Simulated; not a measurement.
Isoelectronic series with 17 electrons, all held in the configuration [Ne] 3s2 3p5, which need not be the ground one along the series. Calculated with a radial shooting solver on a logarithmic mesh with Libxc functionals: scalar-relativistic Kohn-Sham, PBE, spin-polarised, spherical densities, point nucleus; open shells are filled with parallel spins first (spin-orbit coupling, left out, can overturn this in heavy ions). Total energies (hartree) and orbital eigenvalues (hartree):

Fr70+: E (hartree) -18377.4585; 3p down -323.1532; 3p up -323.5836; 3s down -353.4698
Ra71+: E (hartree) -18869.6013; 3p down -332.3188; 3p up -332.7554; 3s down -364.1450
Ac72+: E (hartree) -19370.6251; 3p down -341.6289; 3p up -342.0717; 3s down -375.0406
Th73+: E (hartree) -19880.7016; 3p down -351.0845; 3p up -351.5335; 3s down -386.1615
Pa74+: E (hartree) -20400.0112; 3p down -360.6865; 3p up -361.1417; 3s down -397.5130
U75+: E (hartree) -20928.7436; 3p down -370.4359; 3p up -370.8974; 3s down -409.1005
Np76+: E (hartree) -21467.0981; 3p down -380.3338; 3p up -380.8015; 3s down -420.9297
Pu77+: E (hartree) -22015.2848; 3p down -390.3811; 3p up -390.8551; 3s down -433.0067
Am78+: E (hartree) -22573.5250; 3p down -400.5788; 3p up -401.0592; 3s down -445.3378
Cm79+: E (hartree) -23142.0525; 3p down -410.9281; 3p up -411.4149; 3s down -457.9300
Bk80+: E (hartree) -23721.1145; 3p down -421.4301; 3p up -421.9233; 3s down -470.7902
Cf81+: E (hartree) -24310.9727; 3p down -432.0857; 3p up -432.5854; 3s down -483.9263

Cost: 12 timed runs behind this needed 0.11 to 0.12 s of wall time each (median 0.12 s), on one thread (processor not recorded).
